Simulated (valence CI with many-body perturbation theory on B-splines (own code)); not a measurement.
# Forbidden lines of Sg⁹⁰⁺

Computed by valence CI with perturbative core correlation (CI+MBPT): six valence electrons over a frozen Dirac-Fock core [Ne], radial functions for each j: 9 s, 9 p, 8 d, 6 f, 3 g, 1 h, with the one-electron correlation potential Σ1 (screened to all orders), the two-electron term Σ2, the three-electron term Σ3, Breit, model QED; selected single and double excitations, second order for the rest, scaled by the run's own slope (own B-spline code, finite nucleus).

The last digits are not significant, and no measured levels were compared; by estimate large intervals hold to a few tenths of a per cent, small ones and those within an open d or f shell to about a per cent. Among the levels kept, up to 1500 cm⁻¹ of a level comes from second order outside the variational space, and about a tenth of that is noise between levels of different J, which matters for small intervals.

Lines 1 to 37 of 37 in falling wavelength, among levels below 24042 × 10³ cm⁻¹, chosen from the decays that carry over 1 % of a level's rate. Wavelengths and rates use the calculated energies. Electric multipoles are in the length gauge with retardation, E1 and E2 with the static RPA response of the core. M1 uses the relativistic operator with retardation. Weak lines are less certain than strong ones. Lines between different terms over intervals too small for the method are left out, as are lines whose strength nearly cancels. The highest levels of a list are the least certain.

Levels are named by their leading jj configuration (3d3/2^4 stands for four electrons in 3d with j = 3/2), which in mixed levels can hold well under half, so a name can repeat and another be missing. Letters in brackets count levels of one name in rising energy.

| λ vac (nm) | Upper | Lower | Type | A (s⁻¹) | Branch % |
| --- | --- | --- | --- | --- | --- |
| 1788 | (3s^2 3p1/2^2 3p3/2 3d3/2) J=0 | (3s^2 3p1/2^2 3p3/2 3d3/2) J=1 | M1 | 5.37e+00 | 87.3 |
| 79.94 | (3s^2 3p1/2^2 3p3/2 3d3/2) J=0 | (3s^2 3p1/2^2 3p3/2 3d3/2) J=2 | E2 | 5.68e-01 | 9.2 |
| 38.89 | (3s^2 3p1/2^2 3p3/2^2) J=0 | (3s^2 3p1/2^2 3p3/2^2) J=2 | E2 | 2.92e+01 | 100.0 |
| 3.158 | (3s^2 3p1/2^2 3p3/2 3d3/2) J=0 | (3s^2 3p1/2^2 3p3/2^2) J=2 | M2 | 2.14e-01 | 3.5 |
| 3.023 | (3s^2 3p1/2^2 3p3/2 3d5/2) J=4 | (3s^2 3p1/2^2 3p3/2 3d3/2) J=3 | M1 | 3.90e+08 | 99.7 |
| 0.5906 | (3s^2 3p1/2 3p3/2^2 3d5/2) J=4 [a] | (3s^2 3p1/2^2 3p3/2 3d5/2) J=3 | M1 | 2.49e+10 | 29.7 |
| 0.5904 | (3s^2 3p1/2 3p3/2^2 3d5/2) J=3 | (3s^2 3p1/2^2 3p3/2 3d5/2) J=3 | M1 | 1.01e+10 | 10.6 |
| 0.5874 | (3s^2 3p1/2 3p3/2^2 3d5/2) J=0 | (3s^2 3p1/2^2 3p3/2 3d5/2) J=1 | M1 | 1.34e+10 | 1.3 |
| 0.5856 | (3s^2 3p1/2 3p3/2^2 3d5/2) J=4 [b] | (3s^2 3p1/2^2 3p3/2 3d5/2) J=3 | M1 | 5.68e+09 | 10.7 |
| 0.5856 | (3s^2 3p1/2 3p3/2^2 3d5/2) J=4 [b] | (3s^2 3p1/2^2 3p3/2 3d5/2) J=3 | E2 | 7.40e+08 | 1.4 |
| 0.5846 | (3s^2 3p1/2 3p3/2^2 3d5/2) J=5 | (3s^2 3p1/2^2 3p3/2 3d5/2) J=3 | E2 | 3.03e+09 | 6.2 |
| 0.5830 | (3s^2 3p1/2 3p3/2^2 3d5/2) J=3 | (3s^2 3p1/2^2 3p3/2 3d5/2) J=2 | M1 | 4.00e+10 | 41.8 |
| 0.5815 | (3s^2 3p1/2 3p3/2^2 3d3/2) J=2 [a] | (3s^2 3p1/2^2 3p3/2 3d3/2) J=1 | M1 | 1.26e+10 | 4.2 |
| 0.5813 | (3s^2 3p1/2 3p3/2^3) J=1 | (3s^2 3p1/2^2 3p3/2^2) J=0 | M1 | 2.68e+10 | 22.7 |
| 0.5813 | (3s^2 3p1/2 3p3/2^2 3d3/2) J=2 [a] | (3s^2 3p1/2^2 3p3/2 3d3/2) J=3 | M1 | 1.08e+10 | 3.6 |
| 0.5808 | (3s^2 3p1/2 3p3/2^2 3d3/2) J=0 | (3s^2 3p1/2^2 3p3/2 3d3/2) J=1 | M1 | 8.08e+10 | 63.8 |
| 0.5791 | (3s^2 3p1/2 3p3/2^2 3d5/2) J=4 [a] | (3s^2 3p1/2^2 3p3/2 3d5/2) J=4 | M1 | 5.47e+10 | 65.2 |
| 0.5791 | (3s^2 3p1/2 3p3/2^2 3d5/2) J=4 [a] | (3s^2 3p1/2^2 3p3/2 3d5/2) J=4 | E2 | 1.94e+09 | 2.3 |
| 0.5789 | (3s^2 3p1/2 3p3/2^2 3d5/2) J=3 | (3s^2 3p1/2^2 3p3/2 3d5/2) J=4 | M1 | 1.90e+10 | 19.8 |
| 0.5789 | (3s^2 3p1/2 3p3/2^2 3d5/2) J=3 | (3s^2 3p1/2^2 3p3/2 3d5/2) J=4 | E2 | 2.95e+09 | 3.1 |
| 0.5784 | (3s^2 3p1/2 3p3/2^2 3d3/2) J=3 [a] | (3s^2 3p1/2^2 3p3/2 3d3/2) J=3 | M1 | 4.83e+10 | 3.8 |
| 0.5783 | (3s^2 3p1/2 3p3/2^2 3d5/2) J=4 [b] | (3s^2 3p1/2^2 3p3/2 3d5/2) J=2 | E2 | 4.39e+09 | 8.3 |
| 0.5779 | (3s^2 3p1/2 3p3/2^3) J=2 | (3s^2 3p1/2^2 3p3/2^2) J=0 | E2 | 2.70e+09 | 2.3 |
| 0.5775 | (3s^2 3p1/2 3p3/2^2 3d3/2) J=2 [a] | (3s^2 3p1/2^2 3p3/2 3d3/2) J=2 | M1 | 4.21e+10 | 14.0 |
| 0.5768 | (3s^2 3p1/2 3p3/2^2 3d3/2) J=0 | (3s^2 3p1/2^2 3p3/2 3d3/2) J=2 | E2 | 2.76e+09 | 2.2 |
| 0.5761 | (3s^2 3p1/2 3p3/2^2 3d3/2) J=4 | (3s^2 3p1/2^2 3p3/2 3d3/2) J=3 | M1 | 1.35e+10 | 54.1 |
| 0.5761 | (3s^2 3p1/2 3p3/2^2 3d3/2) J=4 | (3s^2 3p1/2^2 3p3/2 3d3/2) J=3 | E2 | 6.91e+09 | 27.7 |
| 0.5756 | (3s^2 3p1/2 3p3/2^2 3d5/2) J=1 | (3s^2 3p1/2^2 3p3/2 3d5/2) J=2 | M1 | 5.46e+10 | 4.6 |
| 0.5742 | (3s^2 3p1/2 3p3/2^2 3d5/2) J=4 [b] | (3s^2 3p1/2^2 3p3/2 3d5/2) J=4 | M1 | 9.92e+09 | 18.7 |
| 0.5742 | (3s^2 3p1/2 3p3/2^2 3d5/2) J=4 [b] | (3s^2 3p1/2^2 3p3/2 3d5/2) J=4 | E2 | 4.07e+09 | 7.7 |
| 0.5733 | (3s^2 3p1/2 3p3/2^2 3d5/2) J=5 | (3s^2 3p1/2^2 3p3/2 3d5/2) J=4 | M1 | 1.36e+10 | 28.0 |
| 0.5733 | (3s^2 3p1/2 3p3/2^2 3d5/2) J=5 | (3s^2 3p1/2^2 3p3/2 3d5/2) J=4 | E2 | 6.23e+09 | 12.8 |
| 0.5728 | (3s^2 3p1/2 3p3/2^3) J=1 | (3s^2 3p1/2^2 3p3/2^2) J=2 | M1 | 6.94e+10 | 58.7 |
| 0.5728 | (3s^2 3p1/2 3p3/2^3) J=1 | (3s^2 3p1/2^2 3p3/2^2) J=2 | E2 | 7.04e+09 | 6.0 |
| 0.5724 | (3s^2 3p1/2 3p3/2^2 3d3/2) J=4 | (3s^2 3p1/2^2 3p3/2 3d3/2) J=2 | E2 | 3.01e+09 | 12.0 |
| 0.5694 | (3s^2 3p1/2 3p3/2^3) J=2 | (3s^2 3p1/2^2 3p3/2^2) J=2 | M1 | 4.17e+10 | 35.4 |
| 0.5694 | (3s^2 3p1/2 3p3/2^3) J=2 | (3s^2 3p1/2^2 3p3/2^2) J=2 | E2 | 9.98e+09 | 8.5 |

Timing: the run behind this took 7.2 min on one thread of Intel Xeon at 2.3 GHz. The host was shared with other jobs, which can slow a run.
